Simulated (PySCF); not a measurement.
PySCF input (HF/def2-TZVPD):

```python
from pyscf import gto, scf, dft

mol = gto.M(
    atom='''
    B    -0.00000000   -0.00000000   -2.21817101
    I     0.00000000    0.00000000    0.20926142
    ''',
    basis='def2-tzvpd',
    ecp='def2-tzvp',
    charge=-1,
    spin=1,
    symmetry='C2v',
    verbose=4,
)

mf = scf.UHF(mol).density_fit(auxbasis='def2-universal-jkfit')
mf.conv_tol = 1e-9
mf.max_cycle = 100
mf.max_memory = 1500
mf.kernel()
if not mf.converged:
    mf = mf.newton()
    mf.kernel(mf.make_rdm1())
mf.analyze()
```

End of the output:

```
Extra cycle  E= -321.286986430558  delta_E= -1.88e-11  |g|= 1.83e-06  |ddm|= 6.22e-06
converged SCF energy = -321.286986430558  <S^2> = 0.7730222  2S+1 = 2.0228912
**** SCF Summaries ****
Total Energy =                        -321.286986430558329
Nuclear Repulsion Energy =              27.249842486861731
One-electron Energy =                 -611.228619010439616
Two-electron Energy =                  262.691790093019563
Two-electron Coulomb Energy =          287.852228245718550
DFT Exchange-Correlation Energy =      -25.160438152698987
HOMO-LUMO gap [eV] =                     6.075934006865714
Wave-function symmetry = B1
alpha occupancy for each irrep:     A1   A2   B1   B2
                                     8    1    4    3
beta  occupancy for each irrep:     A1   A2   B1   B2
                                     8    1    3    3
**** MO energy ****
alpha MO #1 (A1 #1), energy= -7.51924245207894 occ= 1
alpha MO #2 (A1 #2), energy= -7.46774251770843 occ= 1
alpha MO #3 (A1 #3), energy= -5.36877087144894 occ= 1
alpha MO #4 (B2 #1), energy= -5.36700979078805 occ= 1
alpha MO #5 (B1 #1), energy= -5.3664754142845 occ= 1
alpha MO #6 (A1 #4), energy= -2.06349709409022 occ= 1
alpha MO #7 (B2 #2), energy= -2.06257869961352 occ= 1
alpha MO #8 (B1 #2), energy= -2.06199225466245 occ= 1
alpha MO #9 (A2 #1), energy= -2.05981936750116 occ= 1
alpha MO #10 (A1 #5), energy= -2.05976011955337 occ= 1
alpha MO #11 (A1 #6), energy= -0.678555627171532 occ= 1
alpha MO #12 (A1 #7), energy= -0.360963071052424 occ= 1
alpha MO #13 (B1 #3), energy= -0.194024446197205 occ= 1
alpha MO #14 (B2 #3), energy= -0.17899729395822 occ= 1
alpha MO #15 (A1 #8), energy= -0.143121045249694 occ= 1
alpha MO #16 (B1 #4), energy= -0.0736454121901478 occ= 1
alpha MO #17 (A1 #9), energy= 0.149641046000552 occ= 0
alpha MO #18 (B2 #4), energy= 0.171305293817663 occ= 0
alpha MO #19 (B1 #5), energy= 0.174522303645031 occ= 0
alpha MO #20 (A1 #10), energy= 0.186322131686503 occ= 0
alpha MO #21 (B2 #5), energy= 0.236520495658314 occ= 0
alpha MO #22 (A1 #11), energy= 0.245359895077931 occ= 0
alpha MO #23 (A1 #12), energy= 0.312454350451237 occ= 0
alpha MO #24 (A2 #2), energy= 0.316719428402129 occ= 0
alpha MO #25 (A1 #13), energy= 0.317500842570656 occ= 0
alpha MO #26 (B1 #6), energy= 0.342277307289572 occ= 0
alpha MO #27 (B2 #6), energy= 0.362874900412957 occ= 0
alpha MO #28 (B1 #7), energy= 0.365205453417593 occ= 0
alpha MO #29 (A1 #14), energy= 0.36612733108417 occ= 0
alpha MO #30 (B2 #7), energy= 0.370131903625291 occ= 0
alpha MO #31 (A2 #3), energy= 0.374888273642145 occ= 0
alpha MO #32 (A1 #15), energy= 0.374912507330897 occ= 0
alpha MO #33 (A1 #16), energy= 0.389448497189333 occ= 0
alpha MO #34 (B1 #8), energy= 0.470441522576582 occ= 0
alpha MO #35 (A1 #17), energy= 0.477737666893993 occ= 0
alpha MO #36 (B2 #8), energy= 0.494376899148278 occ= 0
alpha MO #37 (A1 #18), energy= 0.544270022466723 occ= 0
alpha MO #38 (B1 #9), energy= 0.585153767562272 occ= 0
alpha MO #39 (B2 #9), energy= 0.587121643157952 occ= 0
alpha MO #40 (A1 #19), energy= 0.662428127850793 occ= 0
alpha MO #41 (A2 #4), energy= 0.673462943599864 occ= 0
alpha MO #42 (A1 #20), energy= 0.673501556849766 occ= 0
alpha MO #43 (B1 #10), energy= 0.673651100473664 occ= 0
alpha MO #44 (B2 #10), energy= 0.681413797477409 occ= 0
alpha MO #45 (A1 #21), energy= 0.771420548871321 occ= 0
alpha MO #46 (A2 #5), energy= 0.860470671685444 occ= 0
alpha MO #47 (A1 #22), energy= 0.861242470596753 occ= 0
alpha MO #48 (B1 #11), energy= 0.914574374280972 occ= 0
alpha MO #49 (B2 #11), energy= 0.923740565159526 occ= 0
alpha MO #50 (A1 #23), energy= 0.974725034596192 occ= 0
alpha MO #51 (A1 #24), energy= 1.14810391202936 occ= 0
alpha MO #52 (A1 #25), energy= 1.29097134699089 occ= 0
alpha MO #53 (B1 #12), energy= 1.32137604862709 occ= 0
alpha MO #54 (B2 #12), energy= 1.33637478811037 occ= 0
alpha MO #55 (B1 #13), energy= 1.33637692500349 occ= 0
alpha MO #56 (A2 #6), energy= 1.33720124392745 occ= 0
alpha MO #57 (A1 #26), energy= 1.33722763581284 occ= 0
alpha MO #58 (B2 #13), energy= 1.33915724765636 occ= 0
alpha MO #59 (A1 #27), energy= 1.43584602576666 occ= 0
alpha MO #60 (B1 #14), energy= 1.4551356713947 occ= 0
alpha MO #61 (B2 #14), energy= 1.46268906500697 occ= 0
alpha MO #62 (A1 #28), energy= 1.64833401785683 occ= 0
alpha MO #63 (B2 #15), energy= 1.70176206171501 occ= 0
alpha MO #64 (B1 #15), energy= 1.70317632576049 occ= 0
alpha MO #65 (A1 #29), energy= 1.92191101332697 occ= 0
alpha MO #66 (A1 #30), energy= 1.97989028952525 occ= 0
alpha MO #67 (A2 #7), energy= 1.97989635772763 occ= 0
alpha MO #68 (B2 #16), energy= 2.01821633388283 occ= 0
alpha MO #69 (B1 #16), energy= 2.02032203770697 occ= 0
alpha MO #70 (A1 #31), energy= 2.02534398749589 occ= 0
alpha MO #71 (B2 #17), energy= 2.14231922917434 occ= 0
alpha MO #72 (B1 #17), energy= 2.1423216272964 occ= 0
alpha MO #73 (A1 #32), energy= 2.17091253051789 occ= 0
alpha MO #74 (A2 #8), energy= 2.17095374731155 occ= 0
alpha MO #75 (B2 #18), energy= 2.26869090051759 occ= 0
alpha MO #76 (B1 #18), energy= 2.27201348782719 occ= 0
alpha MO #77 (A2 #9), energy= 2.35483769485847 occ= 0
alpha MO #78 (A1 #33), energy= 2.35495101662051 occ= 0
alpha MO #79 (A1 #34), energy= 2.45891086741381 occ= 0
alpha MO #80 (B2 #19), energy= 2.45968874007545 occ= 0
alpha MO #81 (B1 #19), energy= 2.46304449354936 occ= 0
alpha MO #82 (A1 #35), energy= 2.78597595158448 occ= 0
alpha MO #83 (B2 #20), energy= 3.69756388303821 occ= 0
alpha MO #84 (B1 #20), energy= 3.69756390138781 occ= 0
alpha MO #85 (A1 #36), energy= 3.70718236821044 occ= 0
alpha MO #86 (A2 #10), energy= 3.70718238455654 occ= 0
alpha MO #87 (B2 #21), energy= 3.80851647360537 occ= 0
alpha MO #88 (B1 #21), energy= 3.81030325636883 occ= 0
alpha MO #89 (A1 #37), energy= 4.04144682822104 occ= 0
alpha MO #90 (A1 #38), energy= 5.08744530426059 occ= 0
alpha MO #91 (A1 #39), energy= 14.5515604734699 occ= 0
alpha MO #92 (B2 #22), energy= 35.4779689790375 occ= 0
alpha MO #93 (B1 #22), energy= 35.4783107974421 occ= 0
alpha MO #94 (A1 #40), energy= 35.653479758019 occ= 0
alpha MO #95 (A1 #41), energy= 43.8503482814236 occ= 0
alpha MO #96 (A1 #42), energy= 118.938938195324 occ= 0
beta  MO #1 (A1 #1), energy= -7.51890052956837 occ= 1
beta  MO #2 (A1 #2), energy= -7.45335759767561 occ= 1
beta  MO #3 (A1 #3), energy= -5.36863572986272 occ= 1
beta  MO #4 (B2 #1), energy= -5.36700463969287 occ= 1
beta  MO #5 (B1 #1), energy= -5.36563908969489 occ= 1
beta  MO #6 (A1 #4), energy= -2.06341985660317 occ= 1
[...]
```
